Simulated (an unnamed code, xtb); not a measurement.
**CH2ClFSi: 4 structures ranked**

4 gas-phase structures of CH2ClFSi, found in a search over its isomers (lower ones may exist). Each was relaxed with GFN2-xTB:

A. `F/[SiH]=C/Cl`, a singlet
B. `F[Si]CCl`, a singlet
C. `F/[SiH]=C\Cl`, a singlet
D. `C=[Si](F)Cl`, a singlet

Question: Estimate their order in r2SCAN-D4/def2-SVP energy at these geometries, lowest first.

Answer: Calculated order at r2SCAN-D4/def2-SVP: D (0.0), B (108.8), C (161.5), A (162.6) kJ/mol. Less than 1 kcal/mol parts C and A, so the order within that pair means little.

Energies above the lowest of each column, in kJ/mol; the last columns are at PBE0-D3(BJ)/pcseg-1 geometries and were run for some of them only (a dash: not run or not comparable):

```json
{"structure": "D", "GFN2-xTB": "0.0", "HF/STO-3G": "78.9", "r2SCAN-D4/def2-SVP": "0.0", "PBE0-D3(BJ)/pcseg-1": "0.0", "CCSD(T)/def2-TZVP": "0.0"}
{"structure": "B", "GFN2-xTB": "84.5", "HF/STO-3G": "0.0", "r2SCAN-D4/def2-SVP": "108.8", "PBE0-D3(BJ)/pcseg-1": "94.8", "CCSD(T)/def2-TZVP": "109.2"}
{"structure": "C", "GFN2-xTB": "112.0", "HF/STO-3G": "215.0", "r2SCAN-D4/def2-SVP": "161.5", "PBE0-D3(BJ)/pcseg-1": "156.8", "CCSD(T)/def2-TZVP": "165.8"}
{"structure": "A", "GFN2-xTB": "107.8", "HF/STO-3G": "214.8", "r2SCAN-D4/def2-SVP": "162.6", "PBE0-D3(BJ)/pcseg-1": "–", "CCSD(T)/def2-TZVP": "–"}
```

CCSD(T)/def2-TZVP puts D lowest of those it was run on; HF/STO-3G picks B. Flexible structures stand in one conformer each, not always the lowest. Frequencies (PBE0-D3(BJ)/pcseg-1) were run for B, C, D alone.

Over these structures GFN2-xTB departs from r2SCAN-D4/def2-SVP by 20.0 kJ/mol on average once a common shift is removed. The r2SCAN-D4/def2-SVP energy: about 1.9 s on a shared host (unnamed code, xtb 6.7.1).

Hardware for the timed runs behind this: one thread of Arm Neoverse V2. The machines were shared, and the unnamed code was a development build.
